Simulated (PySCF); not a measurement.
# Finite-field polarisability of Sc⁺ (scandium, charge +1)

[Ar] 3d1 4s1, high-spin 3D determinant. Computed with PySCF 2.14 in def2-QZVPPD, with the non-relativistic Hamiltonian (point nucleus). Frozen: [Ar]. Energy changes in a uniform field (μhartree):

```tsv
axis	F (au)	HF	MP2	CCSD	CCSD(T)
x	0.0016	-98.281	-96.387	-97.183	-97.183
x	0.0032	-393.179	-385.635	-388.860	-388.860
z	0.0016	-103.928	-99.622	-97.965	-97.965
z	0.0032	-415.891	-398.772	-392.275	-392.275
```

By symmetry the remaining axis equals x.

**Question.** Derive α along x at CCSD(T) from the two fields.

**Answer.** With ΔE = −αF²/2 − γF⁴/24, α = −(16 ΔE(F) − ΔE(2F))/(6F²) = 75.92 bohr³.

**Question.** And the mean polarisability at each level?

**Answer.** The components xx, yy, zz at CCSD(T) are 75.92, 75.92, 76.51, the third axis being equal by symmetry to one of the two computed. Means: HF 78.25, MP2 76.13, CCSD 76.11, CCSD(T) 76.11 bohr³.
